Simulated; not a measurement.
The numbers below are computed, except where a source is named.
Fractional charge and spin in the 6d shell of meitnerium: the spin-up occupation runs from 4 to 5 and the spin-down occupation from 1 to 2; the fullest corner is Mt, [Rn] 5f14 7s2 6d(up 5, down 2). Level of theory: scalar-relativistic Kohn-Sham, BLYP, spin-polarised, spherical densities, point nucleus (a radial shooting solver on a logarithmic mesh with Libxc functionals). Energy (eV) above the fullest corner. The planes named below are the two flat planes that join the four corners, with an edge along up + down = one added electron.

down \ up       4     4.5      5
1          30.246  18.438  9.243
1.5        19.252  10.144  3.506
2          10.796   4.247  0.000

Corners above the fullest one (they belong to Mt+ and the next ion): (up 5, down 1) 9.243 eV, (up 4, down 2) 10.796 eV, (up 4, down 1) 30.246 eV. With half an added electron in each spin the energy lies 0.125 eV from the planes, and with half an added electron in spin up alone -1.307 eV. The planes are only a guide here: the flat-plane condition holds for ground states with one frontier orbital, while this shell is degenerate and averaged over m.

Time and hardware: 9 timed runs behind this took 0.56 to 0.61 s of wall time each (median 0.57 s), on one thread (processor not recorded).
